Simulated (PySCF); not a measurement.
PySCF was given this input:
```python
from pyscf import gto, scf, dft

mol = gto.Mole()
mol.atom = '''
    C     2.32118577    0.48145458    0.31698878
    C     0.96756250   -0.17322352    0.51847328
    N     0.08849413    0.08751644   -0.65705893
    C    -1.25486981   -0.56366406   -0.60952128
    C    -2.15389824    0.08556691    0.42568360
    H     2.82837580    0.08491368   -0.55958623
    H     2.95005381    0.28265233    1.17969692
    H     2.22997426    1.56038370    0.21639354
    H     1.07575142   -1.25364395    0.62804078
    H     0.48229329    0.22374059    1.41004296
    H    -0.04377017    1.10424493   -0.74172856
    H     0.59069458   -0.22438923   -1.49748750
    H    -1.70677435   -0.47369107   -1.59925128
    H    -1.11223351   -1.62257605   -0.38810757
    H    -3.14459500   -0.35452648    0.35870007
    H    -1.79437736   -0.07388486    1.43770990
    H    -2.25473300    1.15335782    0.24524340
'''
mol.basis = '3-21g'
mol.charge = 1
mol.verbose = 4
mol.build()

mf = dft.RKS(mol)
mf.xc = 'lda,vwn'
mf.kernel()
```

### Question
What total energy does PySCF with SVWN5/3-21G give?

### Answer
-211.0484 Eh

### Question
Estimate the number of basis functions that SVWN5/3-21G returns for this input.

### Answer
69

### Question
What Mulliken (on the basis functions themselves) charges in atom order does SVWN5/3-21G give?

### Answer
C1 -0.68, C2 -0.35, N3 -0.62, C4 -0.35, C5 -0.67, H6 0.26, H7 0.30, H8 0.26, H9 0.30, H10 0.31, H11 0.41, H12 0.41, H13 0.30, H14 0.30, H15 0.30, H16 0.26, H17 0.25

### Question
Predict the HOMO-LUMO gap from SVWN5/3-21G.

### Answer
8.70 eV

### Question
What is the computed HOMO energy (SVWN5/3-21G)?

### Answer
-13.09 eV
